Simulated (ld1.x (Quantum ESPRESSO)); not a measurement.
## indium: PAW pseudisation with BP86, scalar-relativistic reference atom.

* Element: indium (In)
* Generator: ld1.x (Quantum ESPRESSO) 7.5
* Type: PAW
* Functional: BP86
* Relativity: scalar-relativistic
* Frozen core: [Kr] 4d10
* Valence charge: 3
* Reference configuration: 5s2 5p0.75 (charge +0.25)
* Partial waves: 5s (bound): rcut 1.55, rcutus 2.05 bohr; 5s channel at 4.1 Ry: rcut 1.55, rcutus 2.05 bohr; 5p (bound): rcut 2.75, rcutus 2.90 bohr; 5p channel at 3.95 Ry: rcut 2.75, rcutus 2.90 bohr; 5d channel at 0.1 Ry: rcut 1.95, rcutus 2.70 bohr; 5d channel at 2.9 Ry: rcut 1.95, rcutus 2.70 bohr
* Local potential: all-electron potential smoothed inside 2.40 bohr (lloc = -1)
* Core correction: a·sin(br)/r model core, default radius (ld1.x builds one for every PAW set, though the input has nlcc=.false.)
* Augmentation charge: GAUSS, radius 1.45 bohr

All-electron outer shells of the reference configuration (BP86, scalar-relativistic, ld1.x):

```csv
shell,level (eV),outermost node (bohr),outermost maximum (bohr)
4d,-20.39,0.40,0.94
5s,-9.94,1.02,2.13
5p,-4.02,1.14,2.78
```

**Question.** Does the generator finish with these settings?

**Answer.** No. ld1.x (Quantum ESPRESSO) 7.5 stopped with "new_paw_hamiltonian: negative rho": the spherical valence density built from the smooth waves and the augmentation charge turned negative at some radius.

A run of the calculation behind this lasted 0.73 s of wall time on one thread (processor not recorded).
